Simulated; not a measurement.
Os, configuration [Xe] 4f14 5d6 6s2.

All-electron calculation, scalar-relativistic Kohn-Sham, HCTH/407, spin-unpolarised, spherical densities, point nucleus. Program: a radial shooting solver on a logarithmic mesh with Libxc functionals.

Energy parts (Ry):
| part | energy |
|---|---|
| total | -34527.7586 |
| kinetic | 38272.6802 |
| electron-nucleus | -85573.3450 |
| Hartree | 13470.0972 |
| exchange-correlation | -697.1909 |

Orbitals (lengths in bohr, moments of r in powers of bohr; r(max) is where P^2 peaks):
| orbital | occ. | eigenvalue (Ry) | <r^2> | <r^4> | r(max) |
|---|---|---|---|---|---|
| 1s | 2 | -5428.771 | 0.0004335 | 5.123e-07 | 0.01103 |
| 2s | 2 | -946.2867 | 0.006641 | 0.00007621 | 0.06340 |
| 2p | 6 | -824.2605 | 0.005530 | 0.00006058 | 0.05219 |
| 3s | 2 | -220.3729 | 0.04297 | 0.002780 | 0.1787 |
| 3p | 6 | -184.5349 | 0.04385 | 0.003013 | 0.1773 |
| 3d | 10 | -144.5305 | 0.03631 | 0.002318 | 0.1443 |
| 4s | 2 | -46.57290 | 0.2102 | 0.06399 | 0.4046 |
| 4p | 6 | -34.80862 | 0.2396 | 0.08530 | 0.4249 |
| 4d | 10 | -20.20668 | 0.2758 | 0.1218 | 0.4341 |
| 4f | 14 | -3.94562 | 0.3779 | 0.3143 | 0.4045 |
| 5s | 2 | -6.77853 | 1.132 | 1.875 | 0.9121 |
| 5p | 6 | -3.77714 | 1.540 | 3.638 | 1.029 |
| 5d | 6 | -0.47887 | 3.909 | 31.99 | 1.348 |
| 6s | 2 | -0.45332 | 10.33 | 178.5 | 2.462 |

The highest occupied level is 6s at -6.168 eV. The density falls to 0.001 e/bohr^3 at r = 4.60 bohr.

The run behind this took 0.23 s of wall time on one thread (processor not recorded).
